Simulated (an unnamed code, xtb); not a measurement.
Two structures of CHCl2FGe

We compare X, a singlet given by its coordinates, with Y, a singlet given by its coordinates. Both are isolated molecules in the gas phase, relaxed with PBE0-D3(BJ)/def2-SVP.

X (Å):

```xyz
6

C    -0.3577   -0.7827   -0.3005
Cl    1.0168   -1.6516    0.3626
Cl   -1.5249   -0.2463    0.9938
F    -1.2912    1.2040   -2.0251
Ge   -0.0538    1.1710   -0.7718
H    -0.9195   -1.4269   -0.9880
```

Close contacts (Å): C1–Cl2 1.76, C1–Cl3 1.82, C1–Ge5 2.03, Cl3–Ge5 2.70, F4–Ge5 1.76, C1–H6 1.10.

Y (Å):

```xyz
6

C    -0.9644    1.1030    0.4329
Cl    0.5647    1.7104   -0.4111
Cl   -1.6415    3.9578    1.4899
F    -0.7562    0.9741    1.7417
Ge   -1.8921    2.7565   -0.3258
H    -1.1607    0.1175   -0.0182
```

Close contacts (Å): C1–Cl2 1.85, C1–F4 1.33, C1–Ge5 2.04, Cl2–Ge5 2.67, Cl3–Ge5 2.19, C1–H6 1.10.

Runs give these differences E(Y) − E(X): GFN2-xTB +3.2 kcal/mol; HF/STO-3G −36.1 kcal/mol (at GFN2-xTB geometries); r2SCAN-D4/def2-SVP −2.7 kcal/mol (at GFN2-xTB geometries).

Problem. Estimate E(Y) − E(X) at the level CCSD(T)/def2-SVP + ΔMP2/def2-TZVPP.

Solution. Calculated at CCSD(T)/def2-SVP + ΔMP2/def2-TZVPP: E(Y) − E(X) = +3.1 kcal/mol, so structure X lies lower.

Level by level:

| level | geometry | E(Y) − E(X) (kcal/mol) | departure from the last row (kcal/mol) | job, with rough time for the two |
| --- | --- | --- | --- | --- |
| GFN2-xTB | GFN2-xTB | +3.2 | +0.1 | optimisation |
| HF/STO-3G | GFN2-xTB | −36.1 | −39.1 | single point, 0.62 s |
| r2SCAN-D4/def2-SVP | GFN2-xTB | −2.7 | −5.7 | single point, 3.6 s |
| PBE0-D3(BJ)/def2-SVP | PBE0-D3(BJ)/def2-SVP | −2.2 | −5.3 | optimisation, 42 s |
| HF/def2-SVP | PBE0-D3(BJ)/def2-SVP | −2.1 | −5.2 | part of the CCSD(T) run |
| MP2/def2-SVP | PBE0-D3(BJ)/def2-SVP | +3.8 | +0.7 | part of the CCSD(T) run |
| CCSD(T)/def2-SVP | PBE0-D3(BJ)/def2-SVP | +1.9 | −1.2 | single point |
| CCSD(T)/def2-SVP + ΔMP2/def2-TZVPP | PBE0-D3(BJ)/def2-SVP | +3.1 |  | single point, 33 s |

HF/STO-3G, r2SCAN-D4/def2-SVP, PBE0-D3(BJ)/def2-SVP, HF/def2-SVP put the two in the other order. The largest departure from CCSD(T)/def2-SVP + ΔMP2/def2-TZVPP is that of HF/STO-3G, 39.1 kcal/mol. The last row adds to CCSD(T) the change of the MP2 difference between the two basis sets, here +1.2 kcal/mol.

With harmonic frequencies from PBE0-D3(BJ)/def2-SVP (ideal gas, rigid rotor, one conformer each, 298.15 K, 1 atm): the zero-point term adds +0.6 kcal/mol; ΔH is +3.6 and ΔG +3.9 kcal/mol.

The correlated steps freeze 21 core orbitals; the filled d shell of Ge is correlated, in a basis made for valence electrons. Codes used: unnamed code, xtb 6.7.1; the last row on 1 thread of Intel(R) Xeon(R) 6975P-C (Granite Rapids) on a shared host.

Wall times with 6 atoms in the input: unnamed code (12 runs), 0.3 to 71 s each. They ran on one thread of Intel Xeon 6975P-C (Granite Rapids). Each time covers all that its run computed. The machines were shared, and the unnamed code was a development build.
